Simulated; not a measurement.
Spin polarisation of the 7s1 shell in Ac2+. Start: [Rn] 7s(up 0.5, down 0.5); electrons of 7s are moved from spin down to spin up, other shells keep equal spins. Calculated with a radial shooting solver on a logarithmic mesh with Libxc functionals: non-relativistic Kohn-Sham, LDA (Slater exchange, Perdew-Wang correlation), spin-polarised, spherical densities, point nucleus.

\begin{tabular}{lrrrrr}
moment (Bohr magnetons) & E - E(0) (eV) & e(7s up) (eV) & e(7s down) (eV) & 6p down minus up (eV) & 6s down minus up (eV) \\ \hline
0 & 0.000 & -13.617 & -13.617 & 0.000 & 0.000 \\
0.25 & -0.010 & -13.693 & -13.533 & 0.031 & 0.021 \\
0.5 & -0.040 & -13.763 & -13.437 & 0.061 & 0.042 \\
0.75 & -0.092 & -13.826 & -13.330 & 0.093 & 0.063 \\
1 & -0.165 & -13.882 & -13.197 & 0.124 & 0.084 \\
\end{tabular}

At moment 1 the spin-polarisation energy is -0.165 eV and the 7s exchange splitting 0.685 eV, that is 0.685 eV per Bohr magneton; E = -I m^2/4 would give I = 0.659 eV.

Timing: 5 timed runs behind this took 0.24 to 0.27 s of wall time each (median 0.26 s), on one thread (processor not recorded).
